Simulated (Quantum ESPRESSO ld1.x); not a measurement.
One sound ld1.x (Quantum ESPRESSO 7.5) input for neutral thallium gives E = -18965.557 hartree in 33 iterations:

```
 &input
    zed=81.0,
    iswitch=1,
    rel=0,
    dft='PBE',
    config='[Hg] 6p1',
    verbosity='high',
    prefix='ld1',
    max_out_wfc=37,
    file_charge='ld1.rho',
 /
```

Changed or added lines, one case at a time, and what came of them:

- dx=0.2: silently wrong. The radial step is too large to integrate the orbitals; the run ends without a warning, but the energy is off by -2.485 hartree against the default mesh.
- config='[Hg] 6p': refused. The program stops in el_config with "no occupancy field?": each term needs its occupation.
- beta=0.01: not converged. So little new potential is mixed in that the limit of 200 iterations comes first; the energy is off by less than 1e-5 hartree.
- dft='B3LYP': silently wrong. The run ends normally but computes no exact exchange: ld1.x 7.5 accepts the name and uses a semilocal functional in its place (index line 7 12 9 7 0 0 0). The numbers are not those of the hybrid.
- config='[Hg] 6p1 5g1': refused. The program stops in el_config with "l not found:G": the config string knows s, p, d and f alone.
- config='[Hg] 6p1 7s4': refused. The program stops in el_config with "wrong occupancy:4": an s shell holds at most 2 electrons.
- rel=2 cau_fact=55.41: crashed. The program stops in dirsol with "no classical turning point found": with c below Z the Dirac equation of a point nucleus has no 1s solution.
